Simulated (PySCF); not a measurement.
In(H)2(F)(AsH3) (AsFH5In), SMILES [AsH3].[F][InH2] (of its parts, which are bonded in the computed structure), neutral, multiplicity 1.

Geometry optimised at B3LYP-D3(BJ)/def2-SVP. The structure was generated by enumeration; whether it is a known compound was not checked. The def2 effective core potentials stand for the cores of In; spin–orbit coupling is left out.

All values below come from IEF-PCM-M06-2X/def2-SVP (PySCF).

The values are the electrostatic part of the solvation free energy, E(continuum) − E(gas) at the gas-phase geometry, in a cavity of scaled van der Waals radii (PySCF's table); cavitation and dispersion terms are not included. A continuum can't describe solvent molecules that bind to the metal. In vacuum the orbital gap is 9.11 eV. The dipole moment in vacuum is 3.13 D.

Task: Estimate the values in water (ε = 78.36), 2-propanol (ε = 19.26), N,N-dimethylformamide (ε = 37.22). (Estimate from the structure and the level; the computed values follow.)

Result: 
```csv
solvent,ε,ΔG(elec) (kcal/mol),dipole (D),gap (eV)
water,78.36,-8.3,3.95,9.16
2-propanol,19.26,-7.8,3.89,9.16
"N,N-dimethylformamide",37.22,-8.1,3.93,9.16
```
